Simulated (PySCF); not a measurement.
**29Si chemical shifts**

Method: NMR shieldings at PBE0/pcSseg-1/GIAO, coordinates at the GFN2-xTB level, in PySCF (one averaged value for each set of equivalent atoms, relativity neglected, isolated molecule, single conformer).

Shieldings were converted by a linear fit to measured shifts: 29Si (scatter 8.9 ppm rms, 25.8 ppm with the 6 outliers that the fit left out vs TMS, solution or neat liquid). A few per cent of atoms miss by over 2 rms, more outside the fitted compound classes.

Give the 29Si shifts of `C[SiH2]SC[SiH3]`, `C=C(C)[SiH2]N([SiH3])[SiH](N)N`, `[SiH3]CCS[SiH3]`, `[SiH3]CCC(Cl)=C=S`, `[SiH3]CC[SiH2]S`, `[SiH3]SCC([SiH3])[SiH3]`, `C=CC(=C)[Si@H](P)C1CC1`.

## Answers


| compound | environment | δ (ppm) |
| --- | --- | --- |
| [CH3:1][SiH2:2][S:3][CH2:4][SiH3:5] | Si2: silicon bonded to C, S, 2 H | -24.2 |
| [CH3:1][SiH2:2][S:3][CH2:4][SiH3:5] | Si5: silicon bonded to C, 3 H | -67.8 |
| [CH2:1]=[C:2]([CH3:3])[SiH2:4][N:5]([SiH3:6])[SiH:7]([NH2:8])[NH2:9] | Si7: silicon bonded to 3 N, H | -33.4 |
| [CH2:1]=[C:2]([CH3:3])[SiH2:4][N:5]([SiH3:6])[SiH:7]([NH2:8])[NH2:9] | Si4: silicon bonded to C, N, 2 H | -42.3 |
| [CH2:1]=[C:2]([CH3:3])[SiH2:4][N:5]([SiH3:6])[SiH:7]([NH2:8])[NH2:9] | Si6: silicon bonded to N, 3 H | -53.9 |
| [SiH3:1][CH2:2][CH2:3][S:4][SiH3:5] | Si5: silicon bonded to S, 3 H | -50.2 |
| [SiH3:1][CH2:2][CH2:3][S:4][SiH3:5] | Si1: silicon bonded to C, 3 H | -67.3 |
| [SiH3]CCC(Cl)=C=S | silicon bonded to C, 3 H | -64.2 |
| [SiH3:1][CH2:2][CH2:3][SiH2:4][SH:5] | Si4: silicon bonded to C, S, 2 H | -26.9 |
| [SiH3:1][CH2:2][CH2:3][SiH2:4][SH:5] | Si1: silicon bonded to C, 3 H | -60.7 |
| [SiH3:1][S:2][CH2:3][CH:4]([SiH3:5])[SiH3:6] | Si1: silicon bonded to S, 3 H | -53.8 |
| [SiH3:1][S:2][CH2:3][CH:4]([SiH3:5])[SiH3:6] | Si5/6: silicon bonded to C, 3 H (×2) | -65.0 |
| C=CC(=C)[Si@H](P)C1CC1 | silicon bonded to 2 C, P, H | -20.8 |

Run times: 7 timed runs behind this (PBE0/pcSseg-1 NMR shielding; inputs of 14 to 24 atoms) took 35 s to 1.9 min of wall time each (median 44 s), on one thread of Arm Neoverse N1 or Arm Neoverse V1. The hosts were shared with other jobs, which can slow a run.
